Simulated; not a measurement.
Caution: the test for a lower spin-unrestricted solution did not finish.  The multiplicity was assumed; other spin states weren't computed. def2 core potentials replace the inner electrons of I, Mo. The geometry has Oh symmetry (within 0.05 Å) and had no frequency check at the DFT level, so a distortion to lower symmetry isn't ruled out.

## [Mo6I14]2- (charge -2, multiplicity 1)

All values below come from PBE0-D3(BJ)/def2-SVPD // PBE-D3(BJ)/def2-SVP.

```json
{
  "HOMO": "-1.43 eV",
  "total_energy": "-4578.5277 Ha"
}
```

Bonded distances (Å): Mo1–Mo2 2.682, Mo1–Mo3 2.682, Mo1–Mo5 2.682, Mo1–Mo6 2.682, Mo1–I7 2.812, Mo1–I8 2.812, Mo1–I9 2.812, Mo1–I10 2.812, Mo1–I15 2.866, Mo2–Mo3 2.682, Mo2–Mo4 2.682, Mo2–Mo6 2.682, Mo2–I7 2.812, Mo2–I8 2.812, Mo2–I11 2.812, Mo2–I12 2.812, Mo2–I16 2.866, Mo3–Mo4 2.682, Mo3–Mo5 2.682, Mo3–I7 2.812, Mo3–I9 2.812, Mo3–I11 2.811, Mo3–I13 2.811, Mo3–I17 2.866, Mo4–Mo5 2.682, Mo4–Mo6 2.682, Mo4–I11 2.812, Mo4–I12 2.812, Mo4–I13 2.812, Mo4–I14 2.812, Mo4–I18 2.866, Mo5–Mo6 2.682, Mo5–I9 2.812, Mo5–I10 2.812, Mo5–I13 2.812, Mo5–I14 2.812, Mo5–I19 2.866, Mo6–I8 2.812, Mo6–I10 2.812, Mo6–I12 2.812, Mo6–I14 2.812, Mo6–I20 2.866. Angles (°): Mo2–Mo1–Mo3 60.0, Mo2–Mo1–Mo5 90.0, Mo2–Mo1–Mo6 60.0, Mo2–Mo1–I7 61.5, Mo2–Mo1–I8 61.5, Mo2–Mo1–I9 121.5, Mo2–Mo1–I10 121.5, Mo2–Mo1–I15 135.0, Mo3–Mo1–Mo5 60.0, Mo3–Mo1–Mo6 90.0, Mo3–Mo1–I7 61.5, Mo3–Mo1–I8 121.5, Mo3–Mo1–I9 61.5, Mo3–Mo1–I10 121.5, Mo3–Mo1–I15 135.0, Mo5–Mo1–Mo6 60.0, Mo5–Mo1–I7 121.5, Mo5–Mo1–I8 121.5, Mo5–Mo1–I9 61.5, Mo5–Mo1–I10 61.5, Mo5–Mo1–I15 135.0, Mo6–Mo1–I7 121.5, Mo6–Mo1–I8 61.5, Mo6–Mo1–I9 121.5, Mo6–Mo1–I10 61.5, Mo6–Mo1–I15 135.0, I7–Mo1–I8 89.9, I7–Mo1–I9 89.9, I7–Mo1–I10 176.3, I7–Mo1–I15 88.2, I8–Mo1–I9 176.3, I8–Mo1–I10 89.9, I8–Mo1–I15 88.2, I9–Mo1–I10 89.9, I9–Mo1–I15 88.1, I10–Mo1–I15 88.1, Mo1–Mo2–Mo3 60.0, Mo1–Mo2–Mo4 90.0, Mo1–Mo2–Mo6 60.0, Mo1–Mo2–I7 61.5, Mo1–Mo2–I8 61.5, Mo1–Mo2–I11 121.5, Mo1–Mo2–I12 121.5, Mo1–Mo2–I16 135.0, Mo3–Mo2–Mo4 60.0, Mo3–Mo2–Mo6 90.0, Mo3–Mo2–I7 61.5, Mo3–Mo2–I8 121.5, Mo3–Mo2–I11 61.5, Mo3–Mo2–I12 121.5, Mo3–Mo2–I16 135.0, Mo4–Mo2–Mo6 60.0, Mo4–Mo2–I7 121.5, Mo4–Mo2–I8 121.5, Mo4–Mo2–I11 61.5, Mo4–Mo2–I12 61.5, Mo4–Mo2–I16 135.0, Mo6–Mo2–I7 121.5, Mo6–Mo2–I8 61.5, Mo6–Mo2–I11 121.5, Mo6–Mo2–I12 61.5, Mo6–Mo2–I16 135.0, I7–Mo2–I8 89.9, I7–Mo2–I11 89.9, I7–Mo2–I12 176.3, I7–Mo2–I16 88.2, I8–Mo2–I11 176.3, I8–Mo2–I12 89.9, I8–Mo2–I16 88.1, I11–Mo2–I12 89.9, I11–Mo2–I16 88.2, I12–Mo2–I16 88.1, Mo1–Mo3–Mo2 60.0, Mo1–Mo3–Mo4 90.0, Mo1–Mo3–Mo5 60.0, Mo1–Mo3–I7 61.5, Mo1–Mo3–I9 61.5, Mo1–Mo3–I11 121.5, Mo1–Mo3–I13 121.5, Mo1–Mo3–I17 135.0, Mo2–Mo3–Mo4 60.0, Mo2–Mo3–Mo5 90.0, Mo2–Mo3–I7 61.5, Mo2–Mo3–I9 121.5, Mo2–Mo3–I11 61.5, Mo2–Mo3–I13 121.5, Mo2–Mo3–I17 135.0, Mo4–Mo3–Mo5 60.0, Mo4–Mo3–I7 121.5, Mo4–Mo3–I9 121.5, Mo4–Mo3–I11 61.5, Mo4–Mo3–I13 61.5, Mo4–Mo3–I17 135.0, Mo5–Mo3–I7 121.5, Mo5–Mo3–I9 61.5, Mo5–Mo3–I11 121.5, Mo5–Mo3–I13 61.5, Mo5–Mo3–I17 135.0, I7–Mo3–I9 89.9, I7–Mo3–I11 89.9, I7–Mo3–I13 176.3, I7–Mo3–I17 88.2, I9–Mo3–I11 176.3, I9–Mo3–I13 89.9, I9–Mo3–I17 88.2, I11–Mo3–I13 89.9, I11–Mo3–I17 88.1, I13–Mo3–I17 88.1, Mo2–Mo4–Mo3 60.0, Mo2–Mo4–Mo5 90.0, Mo2–Mo4–Mo6 60.0, Mo2–Mo4–I11 61.5, Mo2–Mo4–I12 61.5, Mo2–Mo4–I13 121.5, Mo2–Mo4–I14 121.5, Mo2–Mo4–I18 135.0, Mo3–Mo4–Mo5 60.0, Mo3–Mo4–Mo6 90.0, Mo3–Mo4–I11 61.5, Mo3–Mo4–I12 121.5, Mo3–Mo4–I13 61.5, Mo3–Mo4–I14 121.5, Mo3–Mo4–I18 135.0, Mo5–Mo4–Mo6 60.0, Mo5–Mo4–I11 121.5, Mo5–Mo4–I12 121.5, Mo5–Mo4–I13 61.5, Mo5–Mo4–I14 61.5, Mo5–Mo4–I18 135.0, Mo6–Mo4–I11 121.5, Mo6–Mo4–I12 61.5, Mo6–Mo4–I13 121.5, Mo6–Mo4–I14 61.5, Mo6–Mo4–I18 135.0, I11–Mo4–I12 89.9, I11–Mo4–I13 89.9, I11–Mo4–I14 176.3, I11–Mo4–I18 88.2, I12–Mo4–I13 176.3, I12–Mo4–I14 89.9, I12–Mo4–I18 88.2, I13–Mo4–I14 89.9, I13–Mo4–I18 88.1, I14–Mo4–I18 88.1, Mo1–Mo5–Mo3 60.0, Mo1–Mo5–Mo4 90.0, Mo1–Mo5–Mo6 60.0, Mo1–Mo5–I9 61.5, Mo1–Mo5–I10 61.5, Mo1–Mo5–I13 121.5, Mo1–Mo5–I14 121.5, Mo1–Mo5–I19 135.0, Mo3–Mo5–Mo4 60.0, Mo3–Mo5–Mo6 90.0, Mo3–Mo5–I9 61.5, Mo3–Mo5–I10 121.5, Mo3–Mo5–I13 61.5, Mo3–Mo5–I14 121.5, Mo3–Mo5–I19 135.0, Mo4–Mo5–Mo6 60.0, Mo4–Mo5–I9 121.5, Mo4–Mo5–I10 121.5, Mo4–Mo5–I13 61.5, Mo4–Mo5–I14 61.5, Mo4–Mo5–I19 135.0, Mo6–Mo5–I9 121.5, Mo6–Mo5–I10 61.5, Mo6–Mo5–I13 121.5, Mo6–Mo5–I14 61.5, Mo6–Mo5–I19 135.0, I9–Mo5–I10 89.9, I9–Mo5–I13 89.9, I9–Mo5–I14 176.3, I9–Mo5–I19 88.2, I10–Mo5–I13 176.3, I10–Mo5–I14 89.9, I10–Mo5–I19 88.1, I13–Mo5–I14 89.9, I13–Mo5–I19 88.2, I14–Mo5–I19 88.1, Mo1–Mo6–Mo2 60.0, Mo1–Mo6–Mo4 90.0, Mo1–Mo6–Mo5 60.0, Mo1–Mo6–I8 61.5, Mo1–Mo6–I10 61.5, Mo1–Mo6–I12 121.5, Mo1–Mo6–I14 121.5, Mo1–Mo6–I20 135.0, Mo2–Mo6–Mo4 60.0, Mo2–Mo6–Mo5 90.0, Mo2–Mo6–I8 61.5, Mo2–Mo6–I10 121.5, Mo2–Mo6–I12 61.5, Mo2–Mo6–I14 121.5, Mo2–Mo6–I20 135.0, Mo4–Mo6–Mo5 60.0, Mo4–Mo6–I8 121.5, Mo4–Mo6–I10 121.5, Mo4–Mo6–I12 61.5, Mo4–Mo6–I14 61.5, Mo4–Mo6–I20 135.0, Mo5–Mo6–I8 121.5, Mo5–Mo6–I10 61.5, Mo5–Mo6–I12 121.5, Mo5–Mo6–I14 61.5, Mo5–Mo6–I20 135.0, I8–Mo6–I10 89.9, I8–Mo6–I12 89.9, I8–Mo6–I14 176.3, I8–Mo6–I20 88.1, I10–Mo6–I12 176.3, I10–Mo6–I14 89.9, I10–Mo6–I20 88.2, I12–Mo6–I14 89.9, I12–Mo6–I20 88.1, I14–Mo6–I20 88.2, Mo1–I7–Mo2 57.0, Mo1–I7–Mo3 57.0, Mo2–I7–Mo3 57.0, Mo1–I8–Mo2 57.0, Mo1–I8–Mo6 57.0, Mo2–I8–Mo6 57.0, Mo1–I9–Mo3 57.0, Mo1–I9–Mo5 57.0, Mo3–I9–Mo5 57.0, Mo1–I10–Mo5 57.0, Mo1–I10–Mo6 57.0, Mo5–I10–Mo6 57.0, Mo2–I11–Mo3 57.0, Mo2–I11–Mo4 57.0, Mo3–I11–Mo4 57.0, Mo2–I12–Mo4 57.0, Mo2–I12–Mo6 57.0, Mo4–I12–Mo6 57.0, Mo3–I13–Mo4 57.0, Mo3–I13–Mo5 57.0, Mo4–I13–Mo5 57.0, Mo4–I14–Mo5 57.0, Mo4–I14–Mo6 57.0, Mo5–I14–Mo6 57.0.
Charge -2, spin multiplicity 1.
